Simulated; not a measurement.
Gas-phase electronic energies from the program, PBE0-D4/def2-TZVP geometries. CCSD(T)/CBS is the MP2 limit (def2-TZVPP, def2-QZVPP) plus CCSD(T) − MP2 in def2-TZVPP, frozen cores. This one scheme is used for every species. DFT in def2-TZVPP. For Se outer-core shells are correlated without core-valence functions, which leaves a few kJ/mol of doubt a bond. Scalar relativity is left out up to krypton. One conformer a species, not always the lowest.

Consider the substitution at a C–C bond: `C#CC(=O)O` + `FB[SeH]` → `C#C[Se]BF` + `O=CO`.

CCSD(T)/CBS gives +16.9 kJ/mol.

Another level gave +18.0 kJ/mol. Which?
A. LDA (SPW92)/def2-TZVPP
B. SCS-MP2/def2-TZVPP
C. r2SCANh/def2-TZVPP
D. BLYP-D4/def2-TZVPP

D. BLYP-D4 18.0, r2SCANh 22.7, SCS-MP2/def2-TZVPP 12.1, LDA (SPW92) 27.8 kJ/mol.

Largest T1 diagnostic among the species: 0.016.

Leaving LDA and LC-ωPBE aside and taking each functional with its dispersion term where it has one, the values, not all of them listed here, spread over 7.4 kJ/mol, from PBE-QIDH to B97M-V. LDA lies +7.1 kJ/mol from PBE without D4. In def2-TZVPP, CCSD(T) changes the Hartree–Fock value by −3.8 kJ/mol (the triples alone add −0.5 kJ/mol) and MP2 changes it by −7.6 kJ/mol.

CCSD(T)/CBS has its own doubt, a few kJ/mol and more with outer-core shells, so smaller differences from it don't rank the levels.

Wall-clock times of runs on species here (5 to 7 atoms): BLYP-D4/def2-TZVPP single point (4 runs), 1.2 to 2.9 s each; B97M-V/def2-TZVPP single point (4 runs), 3.7 to 10 s each; PBE0-D4/def2-TZVP relaxation (4 runs), 11 to 41 s each; CCSD(T)/def2-QZVPP single point, 8 min. They ran on 2 threads of AMD EPYC or Intel Xeon Platinum 8259CL (where recorded). Some hosts were shared, and the program was a development build.
